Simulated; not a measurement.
Species: Lu3+. Configuration: [Xe] 4f13.75 6p0.25 (fractional occupations, a model configuration). Calculated with a radial shooting solver on a logarithmic mesh with Libxc functionals: scalar-relativistic Kohn-Sham, TASK exchange with Perdew-Wang LDA correlation, spin-polarised, spherical densities, finite nucleus; open shells are filled with parallel spins first (spin-orbit coupling, left out, can overturn this in heavy ions); meta-GGA in the generalised Kohn-Sham scheme; Fermi nuclear charge, rms radius 5.37 fm.

Normalised radial functions P(r) = r R(r), r in bohr:

| r | 5s up | 5s down | 4f up |
|---|---|---|---|
| 0.002841 | 0.1186 | 0.1184 | 0.0000 |
| 0.004519 | 0.1523 | 0.1520 | 0.0000 |
| 0.007187 | 0.1761 | 0.1758 | 0.0000 |
| 0.01134 | 0.1653 | 0.1650 | 0.0001 |
| 0.01803 | 0.0829 | 0.0827 | 0.0005 |
| 0.02868 | -0.0884 | -0.0882 | 0.0028 |
| 0.04562 | -0.2616 | -0.2611 | 0.0132 |
| 0.07255 | -0.1909 | -0.1906 | 0.0551 |
| 0.1154 | 0.2243 | 0.2239 | 0.1904 |
| 0.1835 | 0.3485 | 0.3478 | 0.5071 |
| 0.2919 | -0.3422 | -0.3416 | 0.9596 |
| 0.4642 | -0.4344 | -0.4338 | 1.2088 |
| 0.7382 | 0.6845 | 0.6830 | 0.9862 |
| 1.165 | 1.0567 | 1.0560 | 0.5573 |
| 1.852 | 0.4442 | 0.4458 | 0.2091 |
| 2.946 | 0.0494 | 0.0513 | 0.0428 |
| 4.686 | 0.0012 | 0.0010 | 0.0040 |
| 7.452 | 0.0000 | 0.0000 | 0.0001 |
| 11.85 | 0.0000 | 0.0000 | 0.0000 |

5s up: eigenvalue -93.729 eV, 4 radial nodes at r = 0.0231, 0.0922, 0.240, 0.567 bohr, <r> = 1.16 bohr, 90 % of the charge inside 1.68 bohr. 5s down: eigenvalue -93.573 eV, 4 radial nodes at r = 0.0231, 0.0922, 0.240, 0.567 bohr, <r> = 1.16 bohr, 90 % of the charge inside 1.68 bohr. 4f up: eigenvalue -39.296 eV, 0 radial nodes, <r> = 0.701 bohr, 90 % of the charge inside 1.20 bohr.

Empty levels of this run are not shown, since the potential may be unsettled where no density lies.

The calculation behind this needed 0.32 s (wall time) on one thread (processor not recorded).
